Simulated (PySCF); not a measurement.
## Does the structure fit the spectrum?

A compound C₃H₄F₃OP gives the data below (simulated from a calculation) and was assigned the structure `O=P1(C(F)(F)F)CC1`.

¹³C{¹H} NMR (computed): δ 133.8 (C), 24.1 (CH), 14.3 (CH2).

¹H NMR (400 MHz, computed): δ 7.05 (m, 1H), 2.57 (m, 1H), 2.15 (m, 1H), 1.27 (m, 1H).

[PySCF 2.14.0 with density-fitted response routines: coordinates at the GFN2-xTB level; σ from GIAO-PBE0/pcSseg-1; one averaged value for each set of equivalent atoms; in vacuum; no relativistic terms; single conformer]

Referencing at the same level of theory: TMS for ¹H and ¹³C.

**Question.** Compare with the shifts computed for the proposed structure, pairing carbons in order of shift.

**Answer.** Atom-mapped SMILES (the numbers label the heavy atoms): `[O:1]=[P:2]1([C:3]([F:4])([F:5])[F:6])[CH2:7][CH2:8]1`; H(Xn) means a hydrogen on atom n.

```
atom  computed for proposal  given list  difference
  C3                  131.6       133.8        -2.2
  C7                   11.1        24.1       -13.0
  C8                   11.1        14.3        -3.2
```

The rms difference is 7.8 ppm and the largest -13.0 ppm at C7 (three-membered-ring carbon). The proposal also would give 2 carbon signals, not 3. The carbon types in order of shift don't match either: C, CH2, CH2 for the proposal against C, CH, CH2 in the data. The proposal doesn't fit.

**Question.** Which isomer fits?

**Answer.** `O=[P@@H]1C[C@H]1C(F)(F)F`.

δC 133.8: CF3 carbon; 3 electronegative neighbours deshield it. δC 24.1, 14.3: three-membered-ring carbon; carbons of three-membered rings are unusually shielded. δH 7.05: hydrogen on a phosphorus bonded to 2 C, O, in a 3-membered ring. δH 2.57, 2.15, 1.27: hydrogen on a three-membered-ring carbon.

The shifts were computed for this structure.

Splittings by ¹⁹F and ³¹P in the carbon and heteronuclear signals aren't shown, as no couplings were computed. Shifts are as computed. Against solution values, carbons near 30 ppm lie about +3 ppm off and those near 130 ppm about +5 ppm. Of 1211 compounds with measured shifts, 218 miss one by over three times the rms of a fit or turn the order of signals round; such compounds aren't used in these exercises. Multiplicities follow the n + 1 count of equivalent neighbours, as no J values were calculated; m marks all less simple cases, F and P coupling included.

Of two timed runs behind this (PBE0/pcSseg-1 NMR shielding; inputs of 12 atoms), the shorter needed 20 s of wall time and the longer 22 s, on one thread of Arm Neoverse V1 or Arm Neoverse V2. The hosts were shared with other jobs, which can slow a run.
